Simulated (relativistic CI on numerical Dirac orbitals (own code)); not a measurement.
## One change at a time: Rn⁵⁸⁺

Base calculation: Dirac-Coulomb-Breit CI, separate exchange-only KLI orbitals for each configuration, QED by a radiative potential, unscaled Slater integrals.

Configuration list (outside the closed core [Ne]): 3s2 3p6 3d10, 3s2 3p6 3d9 4s, 3s2 3p6 3d9 4p, 3s2 3p6 3d9 4d, 3s2 3p5 3d10 4s, 3s2 3p6 3d9 4f, 3s2 3p5 3d10 4p, 3s2 3p6 3d8 4s2, 3s2 3p5 3d10 4d, 3s2 3p6 3d8 4s 4p, 3s 3p6 3d10 4s, 3s2 3p6 3d9 5s, 3s2 3p5 3d10 4f, 3s2 3p6 3d8 4p2, 3s2 3p6 3d8 4s 4d, 3s2 3p6 3d9 5p. Levels of other configurations are missing.

Variants: (1) configuration mixing switched off. Shifts of the energy above 3s2 3p6 3d10 1S_0, in eV, for the lowest level and the first level of each name with at least 55 % of one term (blank where a level changes its place among those of its configuration and J or its character, or is not in the variant):

```
               Level     Base   Δ(1)
   3s2 3p6 3d10 1S_0     0.00   0.00
 3s2 3p6 3d9 4s 3D_3  2297.94  +0.18
 3s2 3p6 3d9 4s 1D_2  2300.34  +0.17
 3s2 3p6 3d9 4s 3D_1  2435.30  +0.13
 3s2 3p6 3d9 4s 3D_2  2436.74  +0.06
3s2 3p6 3d9 4p 3F°_2  2562.50   0.00
3s2 3p6 3d9 4p 3F°_4  2653.46  +0.05
3s2 3p6 3d9 4p 1P°_1  2657.22  +0.83
3s2 3p6 3d9 4p 3D°_3  2659.92  -0.12
3s2 3p6 3d9 4p 3P°_0  2787.01  +0.35
 3s2 3p6 3d9 4d 1P_1  2885.28  +0.58
 3s2 3p6 3d9 4d 3G_5  2887.35  -0.11
 3s2 3p6 3d9 4d 3D_3  2892.52   0.00
 3s2 3p6 3d9 4d 3F_4  2894.86  -0.20
```

At this charge energies of transitions that change n are usually good to better than 1 %, and those within a shell (Δn = 0) to a few per cent.

Ionisation energy from the two ground configurations alone: base 6169.04 eV. The NIST ASD value (theoretical) is 6169 eV.

LS names give the leading component of a level, which can be under half, so a name can repeat, a term be missing and a line seem to break the LS rules.

Run times: of two timed runs behind this, the shorter took 0.67 s of wall time and the longer 0.68 s, on one thread (processor not recorded).
